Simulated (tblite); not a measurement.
Compound: C5H5N2O (doublet state).
Geometry (GFN2-xTB, Å), atoms numbered from 1 in this order:
```xyz
13
C5H5N2O angstrom
N      2.215   -1.441   -0.190
C      1.979   -0.254   -0.100
C      0.611    0.410   -0.338
O      0.232    1.275    0.715
C     -0.895    0.469    1.063
C     -0.610   -0.500   -0.101
C     -1.580   -0.491   -1.159
N     -2.351   -0.447   -2.000
H      2.714    0.514    0.169
H      0.661    0.922   -1.307
H     -1.829    1.031    0.987
H     -0.794    0.037    2.061
H     -0.360   -1.524    0.182
```

Level: GFN2-xTB in tblite, geometry and Hessian alike; calculated harmonic values, unscaled, isolated species. The method is semi-empirical: single wavenumbers can be off by several per cent or more. One conformer, not necessarily the lowest. Open shells enter through the occupations alone, without spin polarisation, and single modes of such species can be off by tens of per cent.

Harmonic wavenumbers (cm⁻¹): 51.0, 101.4, 149.1, 167.2, 240.1, 375.0, 479.7, 520.4, 523.5, 710.6, 792.2, 852.0, 926.2, 997.8, 1020.5, 1043.0, 1069.3, 1086.4, 1108.5, 1117.8, 1130.1, 1196.3, 1212.5, 1246.5, 1289.8, 1461.3, 1846.4, 2406.8, 2816.8, 2893.0, 2952.6, 2969.1, 2981.0.

A = 3432, B = 1651, C = 1276 MHz; mass 109.040 u (most abundant isotopes); point group C1, symmetry number 1; spin multiplicity 2.

Zero-point energy?

½Σν̃ = 19867 cm⁻¹ = 237.66 kJ/mol.

Give the ideal-gas entropy at 500 K and 1 bar in the rigid-rotor, harmonic-oscillator model (classical rotation).

Translation 178.12, rotation 124.39, vibration 140.20, spin (R ln 2) 5.76: S = 448.5 J/(mol K).

And Cp and H(500 K) − H(0)?

Cp = 173.00 J/(mol K), of which vibrations give 139.74 (their classical limit is 33 R = 274.4); H(500 K) − H(0) = 52.59 kJ/mol without the zero-point energy, 35.96 from vibrations.

What must be added to the electronic energy to get the Gibbs energy at 500 K and 1 bar?

ZPE + [H(500 K) − H(0)] − T·S = 237.66 + 52.59 − 224.23 = 66.02 kJ/mol.

How do the functions run with temperature in this model?

| T (K) | S (J/(mol K)) | Cp (J/(mol K)) | H − H(0) (kJ/mol) | G − H(0) (kJ/mol) | ln q(vib) |
| --- | --- | --- | --- | --- | --- |
| 50 | 240.4 | 48.7 | 1.96 | -10.06 | 0.34 |
| 100 | 279.4 | 64.6 | 4.82 | -23.13 | 1.18 |
| 298.15 | 373.4 | 119.1 | 22.81 | -88.52 | 4.70 |
| 373.15 | 402.5 | 141.2 | 32.58 | -117.62 | 6.01 |
| 750 | 527.4 | 215.6 | 101.62 | -293.93 | 12.44 |
| 1000 | 593.3 | 242.0 | 159.05 | -434.25 | 16.38 |

q(vib) and H(0) count from the zero-point level.

Which modes carry the vibrational entropy at 500 K?

51.0 cm⁻¹: 24.28; 101.4 cm⁻¹: 18.59; 149.1 cm⁻¹: 15.41; 167.2 cm⁻¹: 14.48; 240.1 cm⁻¹: 11.55; 375.0 cm⁻¹: 8.07 J/(mol K); the other 27 give 47.82 together.

Hindered rotation and anharmonicity are outside this model. Other conformers, if any are populated, would add a mixing term that is left out. The structure is chiral; the term R ln 2 for an equal mix with its mirror image is left out.

Cost: the GFN2-xTB harmonic vibrations run behind this (13 atoms in its input) took 0.28 s of wall time on one thread of Arm Neoverse V2. The host was shared with other jobs.
